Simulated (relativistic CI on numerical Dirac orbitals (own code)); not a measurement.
**Electric-dipole lines of Db52+**

Computed by Dirac-Coulomb-Breit CI, separate exchange-only KLI orbitals for each configuration, QED by a radiative potential, unscaled Slater integrals (own radial code, finite nucleus).

CI space (outside the closed core [Ar] 3d10): 4s²4p⁶4d¹⁰4f⁷, 4s²4p⁶4d⁹4f⁸, 4s²4p⁶4d¹⁰4f⁶5s, 4s²4p⁵4d¹⁰4f⁸, 4s²4p⁶4d¹⁰4f⁶5p, 4s²4p⁶4d¹⁰4f⁵5s², 4s4p⁶4d¹⁰4f⁸, 4s²4p⁶4d¹⁰4f⁶6s, 4p⁶4d¹⁰4f⁹, 4p⁶4d¹⁰4f⁷5s². Levels of other configurations are missing.

```
λ vac (nm)                       Lower                      Upper   A (s⁻¹)        gf  Branching (%)
    2.7170    4s²4p⁶4d¹⁰4f⁷ ⁴D°7/2 [1]   4s²4p⁶4d⁹4f⁸ ⁴F9/2 [397]  6.92e+10  7.66e-02           14.9
    2.7500    4s²4p⁶4d¹⁰4f⁷ ⁴D°7/2 [1]   4s²4p⁶4d⁹4f⁸ ⁴F9/2 [367]  3.20e+12  3.63e+00           99.4
    2.7550    4s²4p⁶4d¹⁰4f⁷ ⁴D°7/2 [1]   4s²4p⁶4d⁹4f⁸ ⁴G9/2 [364]  3.41e+11  3.88e-01           88.6
    2.7696    4s²4p⁶4d¹⁰4f⁷ ⁴D°7/2 [1]   4s²4p⁶4d⁹4f⁸ ⁴H9/2 [358]  1.49e+11  1.71e-01           64.7
    2.8457    4s²4p⁶4d¹⁰4f⁷ ⁶P°7/2 [2]   4s²4p⁶4d⁹4f⁸ ⁴F9/2 [397]  2.18e+11  2.65e-01           47.0
    2.8765    4s²4p⁶4d¹⁰4f⁷ ⁶P°7/2 [2]   4s²4p⁶4d⁹4f⁸ ⁴F9/2 [375]  3.92e+10  4.86e-02           50.9
    2.8944    4s²4p⁶4d¹⁰4f⁷ ⁴H°9/2 [3]   4s²4p⁶4d⁹4f⁸ ⁴F9/2 [397]  4.32e+10  5.42e-02            9.3
    2.9035    4s²4p⁶4d¹⁰4f⁷ ⁶P°7/2 [2]   4s²4p⁶4d⁹4f⁸ ⁴H9/2 [358]  6.67e+10  8.43e-02           29.0
    2.9089    4s²4p⁶4d¹⁰4f⁷ ⁴H°9/2 [3]  4s²4p⁶4d⁹4f⁸ ⁶G11/2 [386]  4.63e+10  7.05e-02           52.9
    2.9195    4s²4p⁶4d¹⁰4f⁷ ⁴H°9/2 [3]  4s²4p⁶4d⁹4f⁸ ⁶G11/2 [381]  6.68e+10  1.02e-01           68.5
    2.9232    4s²4p⁶4d¹⁰4f⁷ ⁶P°7/2 [2]   4s²4p⁶4d⁹4f⁸ ⁴G9/2 [352]  6.11e+10  7.83e-02           65.6
    2.9235    4s²4p⁶4d¹⁰4f⁷ ⁴D°7/2 [1]   4s²4p⁶4d⁹4f⁸ ⁴F9/2 [334]  1.38e+11  1.76e-01           90.5
    2.9239    4s²4p⁶4d¹⁰4f⁷ ⁴H°9/2 [3]  4s²4p⁶4d⁹4f⁸ ⁴G11/2 [377]  2.52e+10  3.87e-02           53.9
    2.9245   4s²4p⁶4d¹⁰4f⁷ ⁴K°17/2 [5]  4s²4p⁶4d⁹4f⁸ ⁴L19/2 [383]  3.04e+10  7.81e-02           79.1
    2.9259    4s²4p⁶4d¹⁰4f⁷ ⁴D°7/2 [7]   4s²4p⁶4d⁹4f⁸ ⁴F9/2 [397]  9.39e+10  1.20e-01           20.2
    2.9319    4s²4p⁶4d¹⁰4f⁷ ⁴F°5/2 [4]   4s²4p⁶4d⁹4f⁸ ⁴F7/2 [368]  5.00e+10  5.16e-02           39.8
    2.9431   4s²4p⁶4d¹⁰4f⁷ ⁴K°17/2 [5]  4s²4p⁶4d⁹4f⁸ ⁴L19/2 [369]  2.91e+10  7.55e-02           58.2
    2.9484   4s²4p⁶4d¹⁰4f⁷ ²I°13/2 [8]  4s²4p⁶4d⁹4f⁸ ⁴I15/2 [384]  4.10e+10  8.55e-02           55.6
    2.9489    4s²4p⁶4d¹⁰4f⁷ ⁴H°9/2 [3]  4s²4p⁶4d⁹4f⁸ ⁶F11/2 [361]  4.18e+10  6.54e-02           70.2
    2.9741  4s²4p⁶4d¹⁰4f⁷ ⁴H°11/2 [12]  4s²4p⁶4d⁹4f⁸ ²I13/2 [396]  5.75e+10  1.07e-01           65.4
```

Terms are leading LS components. Brackets give the number of a level in order of energy, since labels repeat. The list gives strong lines, with weight on those to low levels, without lines whose two gauges differ by over a factor of 2.5, among the lowest 400 of 8893 levels, so that lines to higher ones, which can be the strongest, are missing. Levels whose partners in the same complex of configurations lie outside the list can be far off, and so can their lines. Rates are taken at the computed energies, electric ones in the length gauge.

At this charge energies of transitions that change n are usually good to better than 1 %, and those within a shell (Δn = 0) to a few per cent.

LS names give the leading component of a level, which can be under half, so a name can repeat, a term be missing and a line seem to break the LS rules.

Run time: the run behind this took 10 s of wall time on one thread (processor not recorded).
